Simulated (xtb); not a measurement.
Input for xtb:
```
$ xtb mol.xyz --gfn 1 --chrg -1 --uhf 1 --vipea --json

# file mol.xyz
1

Se     0.00000000     0.00000000     0.00000000
```

**Question.** Estimate the vertical electron affinity (with the method's empirical shift) that GFN1-xTB run with xtb returns for this input.

**Answer.** -6.03 eV

**Question.** Estimate the vertical ionisation energy (with the method's empirical shift) that GFN1-xTB returns for this input.

**Answer.** 0.09 eV
